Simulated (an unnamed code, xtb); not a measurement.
## Two isomers of C2H2F3Ga

Structure I is `C=[C](F)[Ga]([F])[F]`, a singlet and structure II is `F/C=[CH]\[Ga]([F])[F]`, a singlet. Both are isolated molecules in the gas phase, relaxed with PBE0-D3(BJ)/def2-SVP; the shapes shown needn't be the lowest conformers.

I (Å):

```xyz
8

C    -3.0273   -0.0965   -2.1622
C    -2.3996   -0.9075   -1.3102
F    -3.0431   -1.4538   -0.2761
F     0.3423   -0.6352   -2.8707
F     0.4472   -2.3684   -0.5159
Ga   -0.5208   -1.3365   -1.5270
H    -4.0875    0.1455   -2.0396
H    -2.4775    0.3370   -2.9997
```

II (Å):

```yaml
atoms:
  - { symbol: C, position_ang: [-2.2498, -0.6512, -2.2525] }
  - { symbol: C, position_ang: [-3.2136, -1.2635, -1.5659] }
  - { symbol: F, position_ang: [-3.0201, -1.7913, -0.3687] }
  - { symbol: F, position_ang: [0.7527, 0.3620, -2.5644] }
  - { symbol: F, position_ang: [0.1771, -1.0065, -0.0826] }
  - { symbol: Ga, position_ang: [-0.4581, -0.4506, -1.6053] }
  - { symbol: H, position_ang: [-2.5176, -0.2506, -3.2332] }
  - { symbol: H, position_ang: [-4.2478, -1.3958, -1.9057] }
```

**Question.** Estimate E(II) − E(I) at the level CCSD(T)/def2-SVP + ΔMP2/def2-TZVPP.

**Answer.** Calculated at CCSD(T)/def2-SVP + ΔMP2/def2-TZVPP: E(II) − E(I) = −21.5 kJ/mol, so structure II lies lower.

Level by level:

```json
{"level": "PBE0-D3(BJ)/def2-SVP", "geometry": "PBE0-D3(BJ)/def2-SVP", "E(II) − E(I) (kJ/mol)": "−22.2", "departure from the last row (kJ/mol)": "−0.7", "job, with rough time for the two": "optimisation, 88 s"}
{"level": "HF/def2-SVP", "geometry": "PBE0-D3(BJ)/def2-SVP", "E(II) − E(I) (kJ/mol)": "−26.9", "departure from the last row (kJ/mol)": "−5.4", "job, with rough time for the two": "part of the CCSD(T) run"}
{"level": "MP2/def2-SVP", "geometry": "PBE0-D3(BJ)/def2-SVP", "E(II) − E(I) (kJ/mol)": "−25.4", "departure from the last row (kJ/mol)": "−4.0", "job, with rough time for the two": "part of the CCSD(T) run"}
{"level": "CCSD(T)/def2-SVP", "geometry": "PBE0-D3(BJ)/def2-SVP", "E(II) − E(I) (kJ/mol)": "−22.6", "departure from the last row (kJ/mol)": "−1.1", "job, with rough time for the two": "single point"}
{"level": "CCSD(T)/def2-SVP + ΔMP2/def2-TZVPP", "geometry": "PBE0-D3(BJ)/def2-SVP", "E(II) − E(I) (kJ/mol)": "−21.5", "departure from the last row (kJ/mol)": "", "job, with rough time for the two": "single point, 51 s"}
```

As drawn, both hold the same kinds of bond in the same numbers.

The levels shown agree on the order. The largest departure from CCSD(T)/def2-SVP + ΔMP2/def2-TZVPP is that of HF/def2-SVP, 5.4 kJ/mol. Levels run at GFN2-xTB geometries aren't shown. The last row adds to CCSD(T) the change of the MP2 difference between the two basis sets, here +1.1 kJ/mol.

With harmonic frequencies from PBE0-D3(BJ)/def2-SVP (ideal gas, rigid rotor, one conformer each, 298.15 K, 1 atm): on the last row, ΔE + ΔZPE = −19.4 kJ/mol. A mode under 50 cm⁻¹ makes harmonic enthalpies and free energies unreliable, so none is given.

The correlated steps freeze 14 core orbitals; the filled d shell of Ga is correlated, in a basis made for valence electrons. Codes used: unnamed code; the last row on 2 threads of Intel(R) Xeon(R) Platinum 8259CL CPU @ 2.50GHz (Skylake/Cascade Lake) on a shared host.
